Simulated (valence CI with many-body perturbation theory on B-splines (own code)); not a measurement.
# At XXII: input, log and results

Computed by relativistic CI+MBPT: four valence electrons over a frozen Dirac-Fock core [Kr] 4d10 4f14, a basis of 3 s, 3 p, 2 d, 1 f functions for each j, with the one-electron correlation potential Σ1 (screened to all orders), the two-electron term Σ2, the three-electron term Σ3, Breit, model QED; selected single and double excitations, second order for the rest, scaled by the run's own slope (own B-spline code, finite nucleus).

Command, and the settings that its task file holds:

```sh
python run_cv.py task.json out
```

```
atom At  Z=85  mass_number=210  rms_radius_fm=5.5391
core [Kr] 4d10 4f14
valence 5s2 5p2
avg = 1
basis = S
breit = 1
cap = 10000
capref = 1200
cscale = 1
de = 0.0
dress = 0
eps = 2e-08
extrap = 1
h = 0.27
hh = 1
l2 = 3
lcore = 6
maxit = 60
n2 = 5
natural = 1
nlev = 21
nno = [0, 0, 0, 0, 0]
nroot = 26
nsp = [3, 3, 2, 1, 0]
pt2 = 1
qed = 1
rpa = 1
s1 = 1
s2 = 1
s3 = 1
screen = 1
tol = 2e-05
whole = 1
```

It took 54 s on 1 thread of Arm Neoverse V2, on a shared host.

Log. The first blocks belong to the next ion, which gives the ionisation energy. Fields: 2J, parity (1 odd), roots, reference size, generating configurations, candidates as configurations/state functions, variational space P, stored matrix elements, Davidson steps; e2 is the range of second-order energies in hartree. The first line gives the box (bohr), its intervals, the orbitals and the steps of their self-consistent field. Window is the range of levels sought, series limit the energy at which the first omitted orbital would enter, core excitation an estimate of the first excitation out of the core, left out the lowest levels not solved, and shifts from estimates the range by which levels moved from their first estimate, all in cm⁻¹.

```
rmax 6.8 intervals 60 orbitals 15 references ['5s2 5p2', '5s 5p3', '5s2 5p 5d', '5p4', '5s 5p2 5d'] scf 5 t 1.1
2J=1 par=1 roots 2 ref 37 generators 5 cand 149/210 P 137/187 nnz 0 it 0
2J=1 par=1 roots 2 ref 37 generators 14 cand 102/136 P 167/226 nnz 0 it 0
   second order: generators 18 cand 80/106 e2 -0.00000 -0.00000
reference levels 492, estimated 9, window 678672 1/cm; series limit 2865208, core excitation 848339
2J=0 par=0 roots 2 ref 27 generators 6 cand 239/361 P 211/295 nnz 0 it 0
2J=0 par=0 roots 2 ref 27 generators 9 cand 323/524 P 307/457 nnz 0 it 0
   second order: generators 18 cand 401/646 e2 -0.00000 -0.00000
2J=2 par=0 roots 1 ref 45 generators 3 cand 271/1041 P 164/490 nnz 0 it 0
2J=2 par=0 roots 1 ref 45 generators 7 cand 304/1162 P 228/695 nnz 0 it 0
   second order: generators 12 cand 459/1744 e2 -0.00001 -0.00001
2J=4 par=0 roots 2 ref 63 generators 6 cand 305/1428 P 231/743 nnz 0 it 0
2J=4 par=0 roots 2 ref 63 generators 15 cand 442/2219 P 328/1156 nnz 0 it 0
   second order: generators 24 cand 530/2677 e2 -0.00001 -0.00001
2J=4 par=1 roots 2 ref 71 generators 7 cand 212/903 P 291/953 nnz 0 it 0
2J=4 par=1 roots 2 ref 71 generators 14 cand 334/1748 P 363/1272 nnz 0 it 0
   second order: generators 26 cand 500/2514 e2 -0.00001 -0.00000
left out: unestimated 1006884, estimated 766318, shifts from estimates -18 to 3
operators 4.6
```

The Davidson iterations converged. The settings are bad on purpose, so the numbers may not be properties of the ion.

No measured spectrum was set against this ion. As an estimate, levels hold to about 250 cm⁻¹ or 0.2 % of their energy and the worst to 1 %, as in measured heavy ions of charge 2 to 7. The list stops below the first excitations out of the core.

| Item | Value |
| --- | --- |
| Valence energy | -96.83983 hartree |
| Ionisation energy | 587.57 eV (NIST: 600 ± 30 eV (theoretical)) |
| Reference configurations for the orbitals | 5s2 5p2, 5s 5p3, 5s2 5p 5d, 5p4, 5s 5p2 5d |
| Radial orbitals | 15 |
| Box radius | 6.788 bohr |
| Largest variational space | 1272 |
| Lowest levels | (5s^2 5p1/2^2) J=0 0.000, (5s^2 5p1/2 5p3/2) J=1 36.368, (5s^2 5p1/2 5p3/2) J=2 38.631, (5s^2 5p3/2^2) J=2 76.752, (5s^2 5p3/2^2) J=0 81.661 eV |

Levels are named by their leading jj configuration (3d3/2^4 stands for four electrons in 3d with j = 3/2), which in mixed levels can hold well under half, so a name can repeat and another be missing.
